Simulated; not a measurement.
Reactions of `C=C[NH][InH2]`.

Gas-phase electronic energies from the program, PBE0-D4/def2-TZVP geometries. CCSD(T)/CBS adds triple-zeta CCSD(T) − MP2 to the extrapolated MP2 energy (def2 sets, frozen cores). DFT in def2-TZVPP. Elements past krypton have def2 core potentials. For In, Se outer-core shells are correlated without core-valence functions, which leaves a few kJ/mol of doubt a bond. Scalar relativity is left out up to krypton. Each species was taken in one conformer, which may not be the lowest.

```json
{"reaction": "`C=C[NH][InH2]` + `OCF` → `[OH][InH2]` + `C=CNCF`", "ωB97X-V (kcal/mol)": "-7.5", "CCSD/CBS(def2) (kcal/mol)": "-7.0", "PBE0-D4 (kcal/mol)": "-6.7"}
{"reaction": "`C=C[NH][InH2]` + `B[Se]C` → `C[Se][InH2]` + `BNC=C`", "ωB97X-V (kcal/mol)": "-33.1", "CCSD/CBS(def2) (kcal/mol)": "-33.2", "PBE0-D4 (kcal/mol)": "-34.1"}
{"reaction": "`C=C[NH][InH2]` + `C=COC` → `C=CCOC=C` + `[NH2][InH2]`", "ωB97X-V (kcal/mol)": "-1.6", "CCSD/CBS(def2) (kcal/mol)": "-2.7", "PBE0-D4 (kcal/mol)": "-0.3"}
{"reaction": "`C=C[NH][InH2]` + `O[Si](F)(F)F` → `C=CO[Si](F)(F)F` + `[NH2][InH2]`", "ωB97X-V (kcal/mol)": "7.7", "CCSD/CBS(def2) (kcal/mol)": "8.8", "PBE0-D4 (kcal/mol)": "9.3"}
```

Question: Give the CCSD(T)/CBS values in the same order. (Estimate.)

Answer: The calculation gave: -7.1, -32.3, -2.4, 9.1 kcal/mol.

Largest T1 diagnostic: 0.017, for `[OH][InH2]`.

Wall-clock times of runs on species here (5 to 14 atoms): PBE0-D4/def2-TZVPP single point (12 runs), 0.9 to 14 s each; PBE0-D4/def2-TZVP vibrational analysis (10 runs), 24 s to 7.5 min each. They ran on 2 to 4 threads of various AMD EPYC, Arm Neoverse and Intel Xeon processors (where recorded). Some hosts were shared, so the times are rough. The program was a development build.
